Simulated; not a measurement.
Cartesian coordinates in Å:
```
N 1.095 -1.087 -0.730
C 0.473 0.177 -1.059
Sb -1.600 0.015 -0.429
C -0.997 0.052 1.697
O 0.088 -0.281 2.084
H 1.252 -1.148 0.269
H 1.987 -1.194 -1.197
H 0.464 0.321 -2.140
H 0.919 1.066 -0.596
H -1.909 1.702 -0.329
H -1.772 0.377 2.429
```

Total charge 0; spin multiplicity 1. Sb takes the def2 core potential.

Q: List the B3LYP/def2-TZVPP orbital energies in eV. (Estimate.)

A: the program gave: Occupied: -521.09, -389.17, -279.51, -277.73, -155.32, -107.11, -107.09, -106.96, -35.22, -35.20, -35.10, -35.08, -35.02, -29.18, -24.16, -18.24, -16.86, -14.90, -13.42, -12.85, -12.55, -11.34, -11.33, -10.80, -8.93, -7.68, -6.62, -6.28. Lowest empty: -1.56, -0.66, -0.36, 0.92, 1.27, 1.89, 2.39, 2.42.

B3LYP here is the variant with VWN-RPA as its local correlation; programs differ in this.
